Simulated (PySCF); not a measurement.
# Ionisation energy of Th⁶⁵⁺ by level of theory

Th⁶⁵⁺ [Ar] 3d7 [3d3/2^4 3d5/2^3, M_J = 9/2] → Th⁶⁶⁺ [Ar] 3d6 [3d3/2^4 3d5/2^2, M_J = 4], as a difference of total energies. All numbers are calculated (PySCF 2.14, the two-component X2C-1e Hamiltonian, in an even-tempered Gaussian basis (15 s from 22 bohr⁻², ratio 2.8; 13 p from 29 bohr⁻², ratio 2.8; 8 d from 29 bohr⁻², ratio 2.8; 3 f from 98 bohr⁻², ratio 3)). Correlated levels: [Ne] frozen; the 72 highest virtual spinors dropped. "Screened" scales the spin-orbit matrix elements by Boettger's factors to mimic the two-electron term; Breit and QED terms are absent.

```tsv
method	ionisation energy (eV)
GHF (spin-free)	7540.4
GMP2 (spin-free)	7541.4
GHF (screened spin-orbit)	7481.4
GMP2 (screened spin-orbit)	7481.5
```

Breit and QED terms and the two-electron picture change are absent.

The spin-free rows relax to the high-spin LS determinant and lack the spin-orbit shift.

The labels give the starting determinants; with spin-orbit coupling the two ends relaxed to ⟨J²⟩ = 24.75, ⟨L²⟩ = 16.59, ⟨S²⟩ = 2.49 and ⟨J²⟩ = 20.00, ⟨L²⟩ = 13.80, ⟨S²⟩ = 2.74.

For comparison: 7480 ± 30 eV (theoretical estimate listed by NIST; NIST Atomic Spectra Database, ionization energies).
